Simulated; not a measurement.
Reaction (ligand exchange at the Si–O bond): `[F][GaH][O][SiH3]` + `N=C(O)CO` → `OC/C(O)=N\[SiH3]` + `[OH][GaH][F]`

Computed with an electronic-structure code on PBE0-D4/def2-TZVP structures; ΔE is electronic, products minus reactants. CCSD(T)/CBS is the MP2 limit (def2-TZVPP, def2-QZVPP) plus CCSD(T) − MP2 in def2-TZVPP, frozen cores. DFT in def2-TZVPP. For Ga outer-core shells are correlated without core-valence functions, which leaves a few kJ/mol of doubt a bond. Scalar relativity is left out up to krypton. Each species was taken in one conformer, which may not be the lowest.

CCSD(T)/CBS gives +55.6 kJ/mol.

Task: Another level gave +57.3 kJ/mol. Which?
A. r2SCAN/def2-TZVPP
B. PBE/def2-TZVPP
C. B2PLYP/def2-TZVPP
D. HF/def2-TZVPP

Result: C. B2PLYP 57.3, r2SCAN 50.7, PBE 45.3, HF/def2-TZVPP 74.6 kJ/mol.

Largest T1 diagnostic among the species: 0.015.

The D4 term adds −4.7 kJ/mol with B3LYP and −2.7 kJ/mol with PBE0; it sums over pairs of atoms, weighted by their polarisabilities, and B3LYP, whose exchange is more repulsive, gets the larger term. In def2-TZVPP, CCSD(T) changes the Hartree–Fock value by −17.0 kJ/mol (the triples alone add −3.5 kJ/mol) and MP2 changes it by −20.3 kJ/mol. From PBE to PBE0 (25 % exact exchange), in def2-TZVPP and without D4, ΔE moves by +5.3 kJ/mol.

B3LYP here is the variant with VWN-RPA as its local correlation; programs differ in this.

CCSD(T)/CBS has its own doubt, a few kJ/mol and more with outer-core shells, so smaller differences from it don't rank the levels.

Wall-clock times of runs on species here (5 to 13 atoms): PBE0-D4/def2-TZVPP single point (4 runs), 1.9 to 7 s each on 2 to 4 threads, plus one NVIDIA H100 GPU for one of the runs; PBE0-D4/def2-TZVP vibrational analysis (2 runs), 32 to 46 s each on 2 threads, plus one NVIDIA H100 GPU for one of the runs. They ran on AMD EPYC 7R13 or Arm Neoverse V1 (where recorded). Some hosts and some GPUs were shared with other jobs. The program was a development build.
